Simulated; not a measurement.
## Which isomer of F2GaH2P gives these data?

These gas-phase data were calculated for one isomer of F2GaH2P at B3LYP-D3(BJ)/def2-SVP (harmonic, unscaled wavenumbers; equilibrium rotational constants with average atomic masses):

| Quantity | Value |
| --- | --- |
| rotational constants | 9.906, 1.794, 1.541 GHz |
| all wavenumbers above 1500 cm⁻¹ | 2311, 1965 |
| dipole moment | 0.99 D (PBE0/def2-TZVPD) |

Candidates:

(1) `F[PH][GaH][F]`, a singlet
(2) `[F][Ga]([F])[PH2]`, a singlet

Q: Assign the data to one candidate and say why.

A: Candidate (1). The band at 1965 cm⁻¹ lies where the Ga–H stretch is expected; (2) has no mode between 1700 and 2150 cm⁻¹.

The same quantities for all candidates:

```tsv
	rotational constants (GHz)	wavenumbers above 1500 cm⁻¹	dipole (D)	E above the lowest, B3LYP-D3(BJ)/def2-SVP (kcal/mol)
(1)	9.906, 1.794, 1.541	2311, 1965	0.99	29.5
(2)	5.977, 2.486, 1.778	2393, 2378	3.24	0.0
```

Each candidate is one conformer. Programs: an electronic-structure code.

Timing: 6 timed runs behind this (inputs of 6 atoms) needed 6.9 to 46 s of wall time each (median 26 s), on 2 threads of Arm Neoverse V2. The hosts were shared with other jobs. The program was a development build.
